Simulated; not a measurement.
Task: These are the eigenvalues of the occupied orbitals of an atom or ion with whole-number occupations (eV). Method: Dirac Kohn-Sham, PBE, spin-unpolarised, spherical densities, finite nucleus; Fermi nuclear charge, rms radius of each element as measured or else 0.836 A^(1/3) + 0.57 fm; computed with a radial shooting solver on a logarithmic mesh with Libxc functionals.

1s1/2: -153583.4
2s1/2: -35847.37
2p1/2: -35049.04
2p3/2: -28801.20
3s1/2: -14054.76
3p1/2: -13747.96
3p3/2: -12069.22

Which element is it, and in what charge state? The configuration may be excited. Open shells, if any, fill j = l - 1/2 first.

Result: Z = 101, mendelevium, charge +83: Md83+ in [Ar]. The list shows which subshells hold electrons but not how many an open one holds; the 1s level, -5644.1 hartree, gives Z - s = 106.2 by -(Z - s)^2/2, which with screening and relativity narrows Z to a few neighbours, and the depths of the outer levels then fix element, charge and occupations together.

Run time: the calculation behind this took 0.05 s (wall time) on one thread (processor not recorded).
